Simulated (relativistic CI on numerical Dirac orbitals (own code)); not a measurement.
# Electric-dipole transitions in Md LV

Computed by Dirac-Coulomb-Breit CI, KLI orbitals optimised for each configuration, model QED (radiative potential, 1s self-energy scaled to tabulated hydrogen-like ionisation energies), unscaled Slater integrals (own radial code, finite nucleus).

CI space (outside the closed core [Ar] 3d10): 4s2.4p6.4d10.4f, 4s2.4p6.4d9.4f2, 4s2.4p5.4d10.4f2, 4s2.4p6.4d10.5s, 4s2.4p4.4d10.4f3, 4s2.4p6.4d10.5p, 4s.4p6.4d10.4f2, 4s2.4p6.4d9.4f.5s, 4s2.4p6.4d8.4f2.5s, 4s2.4p6.4d10.5d, 4s2.4p6.4d9.5s2, 4s2.4p6.4d9.4f.5p, 4s2.4p6.4d10.5f, 4p6.4d10.4f3, 4s2.4p6.4d9.5s.5p, 4s2.4p6.4d10.5g. Levels of other configurations are missing.

```csv
λ vac (Å),Lower,Upper,A (s⁻¹),log gf,S velocity/length
25.658,4s2.4p6.4d10.4f 2F°_5/2 [1],4s2.4p6.4d9.4f2 2F_5/2 [99],1.32e+13,0.89,0.72
25.817,4s2.4p6.4d10.4f 2F°_7/2 [2],4s2.4p6.4d9.4f2 2D_5/2 [109],1.19e+13,0.85,0.71
25.865,4s2.4p6.4d10.4f 2F°_5/2 [1],4s2.4p6.4d9.4f2 2D_3/2 [97],1.08e+13,0.64,0.71
25.898,4s2.4p6.4d10.4f 2F°_7/2 [2],4s2.4p6.4d9.4f2 2F_7/2 [107],1.26e+13,1.01,0.72
26.405,4s2.4p6.4d10.4f 2F°_7/2 [2],4s2.4p6.4d9.4f2 2G_9/2 [106],8.27e+12,0.94,0.72
27.060,4s2.4p6.4d10.4f 2F°_5/2 [1],4s2.4p6.4d9.4f2 2G_7/2 [83],6.08e+12,0.73,0.72
28.689,4s2.4p6.4d10.4f 2F°_5/2 [1],4s2.4p6.4d9.4f2 4H_7/2 [68],4.89e+11,-0.32,0.69
30.866,4s2.4p6.4d9.4f2 4F_5/2 [3],4s2.4p5.4d10.4f2 4G°_7/2 [113],4.88e+11,-0.25,0.85
31.117,4s2.4p6.4d9.4f2 2K_15/2 [52],4s2.4p5.4d10.4f2 2I°_13/2 [147],1.68e+12,0.53,0.87
31.117,4s2.4p6.4d9.4f2 2K_15/2 [35],4s2.4p5.4d10.4f2 2I°_13/2 [140],1.68e+12,0.53,0.87
31.119,4s2.4p6.4d9.4f2 4H_9/2 [7],4s2.4p5.4d10.4f2 4H°_9/2 [116],7.84e+11,0.06,0.91
31.123,4s2.4p6.4d9.4f2 2L_17/2 [23],4s2.4p5.4d10.4f2 2K°_15/2 [128],2.38e+12,0.74,0.88
31.129,4s2.4p6.4d9.4f2 2D_5/2 [8],4s2.4p5.4d10.4f2 4F°_5/2 [117],8.10e+11,-0.15,0.86
31.165,4s2.4p6.4d9.4f2 4I_13/2 [25],4s2.4p5.4d10.4f2 4H°_11/2 [129],1.80e+12,0.50,0.88
31.171,4s2.4p6.4d9.4f2 2K_13/2 [6],4s2.4p5.4d10.4f2 2I°_11/2 [114],2.45e+12,0.63,0.88
31.175,4s2.4p6.4d9.4f2 4G_7/2 [5],4s2.4p5.4d10.4f2 4G°_7/2 [113],1.02e+12,0.07,0.90
31.178,4s2.4p6.4d9.4f2 4K_17/2 [45],4s2.4p5.4d10.4f2 4I°_15/2 [144],2.37e+12,0.74,0.88
31.196,4s2.4p6.4d9.4f2 4K_15/2 [16],4s2.4p5.4d10.4f2 4I°_13/2 [123],2.40e+12,0.69,0.88
31.260,4s2.4p6.4d9.4f2 2I_13/2 [38],4s2.4p5.4d10.4f2 2I°_13/2 [140],1.01e+12,0.31,0.93
31.282,4s2.4p6.4d9.4f2 4I_11/2 [9],4s2.4p5.4d10.4f2 4H°_9/2 [116],1.78e+12,0.42,0.88
31.288,4s2.4p6.4d9.4f2 4H_13/2 [21],4s2.4p5.4d10.4f2 4G°_11/2 [125],2.19e+12,0.59,0.88
31.290,4s2.4p6.4d9.4f2 4F_9/2 [15],4s2.4p5.4d10.4f2 4G°_7/2 [121],1.08e+12,0.10,0.88
31.297,4s2.4p6.4d9.4f2 4F_9/2 [15],4s2.4p5.4d10.4f2 4G°_9/2 [120],7.44e+11,0.04,0.90
31.304,4s2.4p6.4d9.4f2 4F_5/2 [3],4s2.4p5.4d10.4f2 4G°_5/2 [112],1.02e+12,-0.05,0.89
31.314,4s2.4p6.4d9.4f2 4F_3/2 [4],4s2.4p5.4d10.4f2 4G°_5/2 [112],1.16e+12,0.01,0.88
31.315,4s2.4p6.4d9.4f2 4H_13/2 [47],4s2.4p5.4d10.4f2 4G°_11/2 [145],2.14e+12,0.58,0.88
31.326,4s2.4p6.4d9.4f2 4F_7/2 [40],4s2.4p5.4d10.4f2 4D°_5/2 [141],2.23e+12,0.29,0.89
31.327,4s2.4p6.4d9.4f2 2H_11/2 [26],4s2.4p5.4d10.4f2 2H°_9/2 [127],1.16e+12,0.23,0.88
31.363,4s2.4p6.4d9.4f2 2D_5/2 [8],4s2.4p5.4d10.4f2 4D°_3/2 [115],1.26e+12,-0.13,0.90
31.373,4s2.4p6.4d9.4f2 4F_9/2 [37],4s2.4p5.4d10.4f2 4D°_7/2 [136],1.79e+12,0.32,0.90
31.391,4s2.4p6.4d9.4f2 2H_9/2 [13],4s2.4p5.4d10.4f2 2G°_7/2 [119],2.21e+12,0.42,0.89
31.398,4s2.4p6.4d9.4f2 2D_5/2 [18],4s2.4p5.4d10.4f2 2P°_3/2 [122],2.66e+12,0.20,0.89
31.454,4s2.4p6.4d9.4f2 4H_11/2 [32],4s2.4p5.4d10.4f2 4G°_9/2 [130],1.39e+12,0.32,0.89
31.490,4s2.4p6.4d9.4f2 4G_7/2 [11],4s2.4p5.4d10.4f2 4F°_5/2 [117],1.52e+12,0.13,0.89
31.514,4s2.4p6.4d9.4f2 4I_11/2 [9],4s2.4p5.4d10.4f2 2I°_11/2 [114],5.61e+11,0.00,0.91
31.518,4s2.4p6.4d9.4f2 4H_11/2 [19],4s2.4p5.4d10.4f2 4G°_9/2 [120],1.48e+12,0.34,0.88
31.527,4s2.4p6.4d9.4f2 4H_9/2 [7],4s2.4p5.4d10.4f2 4G°_7/2 [113],1.32e+12,0.20,0.88
31.586,4s2.4p6.4d9.4f2 2I_13/2 [38],4s2.4p5.4d10.4f2 2H°_11/2 [134],1.04e+12,0.27,0.87
31.614,4s2.4p6.4d10.4f 2F°_5/2 [1],4s2.4p6.4d9.4f2 2G_7/2 [50],1.43e+12,0.23,0.69
31.621,4s2.4p6.4d9.4f2 4G_7/2 [5],4s2.4p5.4d10.4f2 4G°_5/2 [112],6.87e+11,-0.21,0.88
31.648,4s2.4p6.4d10.4f 2F°_5/2 [1],4s2.4p6.4d9.4f2 2D_3/2 [49],9.48e+11,-0.24,0.66
31.797,4s2.4p6.4d10.4f 2F°_7/2 [2],4s2.4p6.4d9.4f2 4P_5/2 [63],8.83e+11,-0.10,0.67
32.099,4s2.4p6.4d10.4f 2F°_7/2 [2],4s2.4p6.4d9.4f2 4F_7/2 [62],9.83e+11,0.08,0.67
32.331,4s2.4p6.4d10.4f 2F°_7/2 [2],4s2.4p6.4d9.4f2 2H_9/2 [61],6.47e+11,0.01,0.68
32.333,4s2.4p6.4d10.4f 2F°_5/2 [1],4s2.4p6.4d9.4f2 4G_5/2 [44],7.83e+11,-0.13,0.68
```

Terms are leading LS components. Brackets give the number of a level in order of energy, since labels repeat. The list gives strong lines, with weight on those to low levels, among the lowest 200 of 1911 levels, so that lines to higher ones, which can be the strongest, are missing. Levels whose partners in the same complex of configurations lie outside the list can be far off, and so can their lines. Rates are taken at the computed energies, electric ones in the length gauge. A velocity-to-length ratio far from 1 marks an uncertain rate.

At this charge energies of transitions that change n are usually good to better than 1 %, and those within a shell (Δn = 0) to a few per cent.

LS names give the leading component of a level, which can be under half, so a name can repeat, a term be missing and a line seem to break the LS rules.

Time and hardware: the run behind this needed 1.5 s of wall time on one thread (processor not recorded).
